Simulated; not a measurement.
Steps of a relaxation of `C/C(F)=C1\O[SiH2]1` with RKS PBE-D4/def2-SVP.

```sh
$ dft run in.yaml --threads 4 --pin off --events-out ev --progress --plain --max-ram 10444MiB
```

```yaml
crystal:
  periodic: [false, false, false]
  atoms:
    - {symbol: C, position_ang: [-0.388900, -0.829800, 1.692900]}
    - {symbol: C, position_ang: [0.152100, -0.807700, 0.312000]}
    - {symbol: F, position_ang: [0.725700, -1.942500, -0.112800]}
    - {symbol: C, position_ang: [0.204700, 0.225500, -0.523100]}
    - {symbol: O, position_ang: [-0.353700, 1.450000, -0.487200]}
    - {symbol: Si, position_ang: [0.422700, 1.089100, -1.954000]}
    - {symbol: H, position_ang: [0.365800, -0.982900, 2.429600]}
    - {symbol: H, position_ang: [-1.164400, -1.545100, 1.758800]}
    - {symbol: H, position_ang: [-0.896500, 0.194200, 1.963800]}
    - {symbol: H, position_ang: [1.610600, 1.960300, -2.055200]}
    - {symbol: H, position_ang: [-0.612700, 1.131900, -3.004200]}
basis:
  gaussian: {orbitals: def2-SVP}
hamiltonian: {xc: pbe, dispersion: d4}
relax: {f_tol: 0.03, max_steps: 200}
```

Positions (Å) and forces (eV/Å) along the path, 7 of 7 steps:

```xyz
11
step=1 energy=-15810.6624 eV
C    -0.389   -0.830    1.693   -0.936    3.186   -0.685
C     0.152   -0.808    0.312    0.170    0.120    0.486
F     0.726   -1.942   -0.113    0.360   -0.911    0.024
C     0.205    0.226   -0.523   -0.234   -2.607    2.089
O    -0.354    1.450   -0.487   -1.153    1.856    1.545
Si    0.423    1.089   -1.954    0.684    1.845   -3.188
H     0.366   -0.983    2.430    1.094   -0.498    1.049
H    -1.164   -1.545    1.759   -1.251   -1.522    0.382
H    -0.896    0.194    1.964    0.840   -1.408   -0.616
H     1.611    1.960   -2.055    0.359    0.073   -0.494
H    -0.613    1.132   -3.004    0.066   -0.134   -0.591
11
step=2 energy=-15811.1491 eV
C    -0.414   -0.842    1.709   -0.361    1.208   -0.257
C     0.161   -0.806    0.337    0.062    0.209    0.101
F     0.744   -1.954   -0.075    0.090   -0.302   -0.030
C     0.192    0.244   -0.501    0.064   -1.827    1.023
O    -0.320    1.514   -0.416   -0.655    1.028    0.662
Si    0.387    1.170   -1.956    0.502    0.959   -1.553
H     0.359   -1.007    2.469    0.273   -0.228    0.310
H    -1.191   -1.609    1.789   -0.241   -0.443    0.126
H    -0.898    0.151    1.932    0.266   -0.504   -0.138
H     1.644    1.957   -2.189   -0.101   -0.089   -0.176
H    -0.598    1.124   -3.079    0.102   -0.012   -0.068
11
step=3 energy=-15811.2077 eV
C    -0.417   -0.824    1.707   -0.126    0.470   -0.042
C     0.186   -0.842    0.355   -0.038    0.199   -0.381
F     0.732   -1.990   -0.098    0.135   -0.563    0.344
C     0.210    0.182   -0.502   -0.325    0.260    0.433
O    -0.334    1.493   -0.366    0.121   -0.172   -0.015
Si    0.382    1.195   -1.931    0.095    0.660   -0.687
H     0.347   -0.976    2.486    0.133   -0.159    0.270
H    -1.193   -1.599    1.800   -0.151   -0.274    0.124
H    -0.895    0.171    1.882    0.167   -0.287   -0.090
H     1.621    1.987   -2.229   -0.045   -0.094    0.014
H    -0.574    1.146   -3.083    0.034   -0.040    0.030
11
step=4 energy=-15811.2546 eV
C    -0.422   -0.828    1.713   -0.022   -0.030   -0.020
C     0.159   -0.838    0.343    0.206    0.081   -0.075
F     0.747   -2.000   -0.043   -0.100   -0.025    0.074
C     0.188    0.197   -0.515   -0.042   -0.103    0.116
O    -0.320    1.512   -0.375   -0.063   -0.026   -0.038
Si    0.379    1.233   -1.954    0.079    0.072   -0.134
H     0.350   -0.998    2.493    0.045   -0.006   -0.022
H    -1.182   -1.629    1.827   -0.031   -0.017   -0.004
H    -0.902    0.150    1.897   -0.032    0.039    0.037
H     1.640    1.980   -2.258   -0.027   -0.013    0.033
H    -0.570    1.164   -3.108   -0.015    0.029    0.032
11
step=5 energy=-15811.2582 eV
C    -0.418   -0.825    1.715    0.014   -0.016    0.023
C     0.176   -0.831    0.350   -0.024   -0.045   -0.072
F     0.731   -2.014   -0.028    0.016    0.104    0.036
C     0.193    0.196   -0.517   -0.050   -0.116   -0.015
O    -0.348    1.499   -0.397    0.049    0.017    0.045
Si    0.383    1.233   -1.965   -0.008   -0.015    0.010
H     0.354   -1.012    2.493   -0.013    0.010   -0.027
H    -1.185   -1.623    1.820    0.019    0.028   -0.027
H    -0.892    0.154    1.912   -0.007    0.021    0.023
H     1.641    1.988   -2.247   -0.005    0.011    0.009
H    -0.569    1.176   -3.115    0.009   -0.001   -0.006
11
step=6 energy=-15811.2600 eV
C    -0.416   -0.820    1.711    0.020    0.012   -0.026
C     0.177   -0.842    0.345   -0.025   -0.043    0.011
F     0.741   -2.024   -0.017    0.015    0.057   -0.002
C     0.186    0.179   -0.527   -0.008   -0.092   -0.022
O    -0.353    1.482   -0.393   -0.005    0.058    0.049
Si    0.378    1.235   -1.960    0.013   -0.032   -0.019
H     0.356   -1.009    2.488   -0.014    0.006   -0.011
H    -1.193   -1.607    1.821    0.009    0.017   -0.006
H    -0.877    0.168    1.896   -0.008   -0.004    0.038
H     1.636    1.994   -2.229    0.006    0.017    0.002
H    -0.568    1.187   -3.115   -0.003    0.004   -0.014
11
step=7 energy=-15811.2607 eV
C    -0.416   -0.818    1.711    0.003   -0.005   -0.012
C     0.172   -0.847    0.342    0.008    0.008    0.024
F     0.746   -2.024   -0.013   -0.005    0.014   -0.003
C     0.180    0.172   -0.533   -0.018   -0.010   -0.006
O    -0.354    1.478   -0.394   -0.007   -0.001    0.019
Si    0.378    1.233   -1.962    0.006    0.000   -0.009
H     0.359   -1.009    2.484    0.000   -0.003   -0.005
H    -1.195   -1.603    1.824    0.001    0.003    0.001
H    -0.875    0.170    1.903    0.003   -0.002    0.000
H     1.635    1.998   -2.222    0.006   -0.002   -0.001
H    -0.565    1.193   -3.120    0.002   -0.002   -0.007
```

Run time 10 s (4 threads of an Arm Neoverse V1 on a shared host); peak host memory 0.16 GiB.
